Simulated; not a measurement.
Values are calculated unless marked as measured or tabulated.
All-electron atom: neutral holmium in [Xe] 4f11 6s2 (the NIST ground configuration). Level of theory: Dirac Kohn-Sham, RPBE, spin-unpolarised, spherical densities, finite nucleus; open shells fill j = l - 1/2 first; Fermi nuclear charge, rms radius 5.2022 fm (a radial shooting solver on a logarithmic mesh with Libxc functionals).

Radial electron density D(r) = 4 pi r^2 rho(r):

```
   r/bohr * D(r) (the largest magnitude, 118, reaches the edge; | marks zero)
 0.001903 |     *
   0.0026 |         *
 0.003552 |              *
 0.004853 |                     *
 0.006577 |                             *
 0.008985 |                                     *
  0.01227 |                                         *
  0.01677 |                                         *
  0.02291 |                                      *
   0.0313 |                                      *
  0.04276 |                                             *
  0.05841 |                                                      *
   0.0798 |                                                   *
    0.109 |                                          *
   0.1489 |                                              *
   0.2035 |                                              *
   0.2758 |                            *
   0.3767 |                      *
   0.5147 |                         *
   0.7031 |                *
   0.9606 |       *
    1.312 |    *
    1.793 | *
    2.449 |*
    3.346 *
    4.571 *
    6.245 *
    8.532 *
    11.66 *
```

D(r) has 4 maxima, at r = 0.0144, 0.0638, 0.178, 0.487 bohr, and minima at 0.0278, 0.116, 0.345 bohr, inside which lie 2.01, 11.14, 29.52 electrons.

The run behind this took 0.13 s on one thread (processor not recorded).
